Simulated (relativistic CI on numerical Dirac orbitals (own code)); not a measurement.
Inner-shell lines of Tl76+

Method of calculation: Dirac-Coulomb-Breit CI, orbitals from a KLI potential per configuration, model QED (radiative potential, 1s self-energy scaled to tabulated hydrogen-like ionisation energies), valence Slater integrals scaled by 0.85 (own radial code, finite nucleus).

Configurations in the expansion: 1s²2s²2p, 1s2s²2p², 1s2s²2p3p, 1s²2s2p², 1s2s2p³, 1s2s2p²3p. Levels of other configurations are missing.

The table holds the strongest lines. The upper levels have an inner-shell vacancy. Auger decay, open to those above the ionisation limit, is not computed, and radiative decays to configurations outside the model are missing too. Absolute energies can be off by a few tenths of a per cent, and at this charge the scaling can make term splittings too narrow, so close lines can change order. LS names give the leading component, which can be well under half, for lower levels too. Brackets number the levels in order of energy.

```
 E (eV)                Upper                Lower   A (s⁻¹)  gA (s⁻¹)
71607.7  1s2s2p³ ⁴P°5/2 [16]   1s²2s2p² ²D5/2 [5]  1.18e+16  7.07e+16
71641.9  1s2s2p³ ⁴P°5/2 [16]   1s²2s2p² ⁴P3/2 [4]  1.37e+16  8.24e+16
71658.2  1s2s2p³ ⁶S°5/2 [23]   1s²2s2p² ⁴P5/2 [8]  1.04e+16  6.25e+16
71659.8  1s2s²2p² ⁴P1/2 [11]  1s²2s²2p ²P°1/2 [1]  2.67e+16  5.33e+16
71662.5  1s2s2p³ ²D°5/2 [26]   1s²2s2p² ²P3/2 [9]  1.02e+16  6.14e+16
71663.8  1s2s2p³ ⁴D°7/2 [24]   1s²2s2p² ⁴P5/2 [8]  1.73e+16  1.38e+17
71680.8  1s2s2p³ ⁴P°3/2 [27]  1s²2s2p² ²S1/2 [10]  1.74e+16  6.97e+16
71680.8  1s2s²2p² ²D5/2 [12]  1s²2s²2p ²P°3/2 [3]  1.76e+16  1.06e+17
71689.0  1s2s²2p² ⁴P3/2 [13]  1s²2s²2p ²P°3/2 [3]  1.49e+16  5.97e+16
71689.5  1s2s2p³ ²P°3/2 [17]   1s²2s2p² ²D5/2 [5]  1.09e+16  4.34e+16
71714.9  1s2s²2p² ²P1/2 [14]  1s²2s²2p ²P°3/2 [3]  1.78e+16  3.57e+16
71719.4  1s2s2p³ ²D°3/2 [30]   1s²2s2p² ²P3/2 [9]  1.47e+16  5.87e+16
71824.1  1s2s2p³ ²P°3/2 [19]   1s²2s2p² ²D5/2 [5]  1.06e+16  4.22e+16
73866.3  1s2s2p³ ²P°3/2 [17]   1s²2s2p² ⁴P1/2 [2]  2.38e+16  9.54e+16
73867.9  1s2s2p³ ⁴D°7/2 [24]   1s²2s2p² ²D5/2 [5]  8.21e+15  6.56e+16
73896.5  1s2s2p³ ⁶S°5/2 [23]   1s²2s2p² ⁴P3/2 [4]  6.01e+15  3.60e+16
73919.0  1s2s2p³ ²P°1/2 [18]   1s²2s2p² ⁴P1/2 [2]  3.02e+16  6.05e+16
73944.0  1s2s2p³ ²S°1/2 [29]   1s²2s2p² ²P1/2 [6]  2.64e+16  5.27e+16
73944.5  1s2s²2p² ²P1/2 [14]  1s²2s²2p ²P°1/2 [1]  3.12e+16  6.25e+16
73956.5  1s2s2p³ ²D°3/2 [30]   1s²2s2p² ²D3/2 [7]  3.07e+16  1.23e+17
73974.1  1s2s2p³ ²D°5/2 [26]   1s²2s2p² ²D5/2 [5]  2.74e+16  1.64e+17
73978.4  1s2s2p³ ⁴S°3/2 [25]   1s²2s2p² ⁴P3/2 [4]  3.52e+16  1.41e+17
73993.1  1s2s2p³ ⁴P°3/2 [27]   1s²2s2p² ²D5/2 [5]  1.76e+16  7.02e+16
73996.8  1s2s²2p² ⁴P5/2 [20]  1s²2s²2p ²P°3/2 [3]  7.95e+15  4.77e+16
73999.4  1s2s²2p² ²D3/2 [15]  1s²2s²2p ²P°1/2 [1]  2.39e+16  9.55e+16
74023.8  1s2s2p³ ⁴P°5/2 [34]   1s²2s2p² ⁴P5/2 [8]  2.24e+16  1.34e+17
74036.1  1s2s2p³ ²D°5/2 [31]   1s²2s2p² ²D3/2 [7]  1.10e+16  6.61e+16
74039.8  1s2s2p³ ⁴P°1/2 [28]   1s²2s2p² ⁴P3/2 [4]  2.08e+16  4.16e+16
74047.9  1s2s2p³ ²D°3/2 [32]   1s²2s2p² ²P1/2 [6]  1.27e+16  5.07e+16
74049.6  1s2s2p³ ²P°1/2 [36]   1s²2s2p² ²P3/2 [9]  3.99e+16  7.99e+16
74056.5  1s2s²2p² ²P3/2 [21]  1s²2s²2p ²P°3/2 [3]  4.64e+16  1.86e+17
74086.5  1s2s²2p² ²S1/2 [22]  1s²2s²2p ²P°3/2 [3]  2.34e+16  4.68e+16
74104.1  1s2s2p³ ²P°3/2 [35]   1s²2s2p² ⁴P5/2 [8]  3.38e+16  1.35e+17
74110.6  1s2s2p³ ²D°5/2 [31]   1s²2s2p² ²D5/2 [5]  8.28e+15  4.97e+16
74130.6  1s2s2p³ ²P°3/2 [37]   1s²2s2p² ²P3/2 [9]  2.26e+16  9.04e+16
```

The calculation behind this took 0.51 s of wall time on one thread (processor not recorded).
